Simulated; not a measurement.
Species: the astatine ion At4+. Configuration: [Hg] 6p1.

Method: Dirac Kohn-Sham, LDA (Slater exchange, Perdew-Wang correlation), spin-unpolarised, spherical densities, point nucleus; open shells are shared between the two j in proportion to 2j + 1; computed with a radial shooting solver on a logarithmic mesh with Libxc functionals.

Energy parts (eV):
| part | energy |
|---|---|
| total | -623468.67 |
| kinetic | 736218.32 |
| electron-nucleus | -1583555.59 |
| Hartree | 234812.73 |
| exchange-correlation | -10944.13 |

Orbitals (lengths in bohr, moments of r in powers of bohr):
orbital      occ.  eigenvalue (eV)      <r>
1s1/2           2        -95728.09  0.01529
2s1/2           2        -17374.22  0.06359
2p1/2           2        -16711.77  0.05197
2p3/2           4        -14113.68  0.06127
3s1/2           2        -4270.261   0.1654
3p1/2           2        -3970.140   0.1560
3p3/2           4        -3384.540   0.1729
3d3/2           4        -2895.381   0.1498
3d5/2           6        -2772.186   0.1549
4s1/2           2        -1037.375   0.3633
4p1/2           2        -905.8297   0.3633
4p3/2           4        -759.3106   0.3986
4d3/2           4        -545.9731   0.4002
4d5/2           6        -518.6539   0.4112
4f5/2           6        -240.3184   0.4148
4f7/2           8        -233.8165   0.4207
5s1/2           2        -228.3808   0.7881
5p1/2           2        -181.2051   0.8329
5p3/2           4        -151.0202   0.9186
5d3/2           4         -83.7987    1.090
5d5/2           6         -79.7767    1.125
6s1/2           2         -58.2819    1.810
6p1/2    0.333333         -45.9576    2.030
6p3/2    0.666667         -41.2138    2.220

The highest occupied level is 6p3/2 at -41.214 eV. For comparison, the ionisation energy in NIST's Atomic Spectra Database is 50.390 eV (semi-empirical). In exact Kohn-Sham theory the highest level is minus the ionisation energy, but local and semilocal functionals leave it too shallow, through self-interaction and a potential that decays too fast; potentials with the right tail come closer. The density falls to 0.001 e/bohr^3 at r = 3.47 bohr. Summed over all electrons, <r^2> = 40.05 bohr^2, which gives a Langevin (diamagnetic) susceptibility term of -31.7 x 10^-6 cm^3/mol.

Beside tabulated values, note that spin-unpolarised runs miss the spin-polarisation part of the exchange energy of open shells.

The calculation behind this took 0.18 s (wall time) on one thread (processor not recorded).
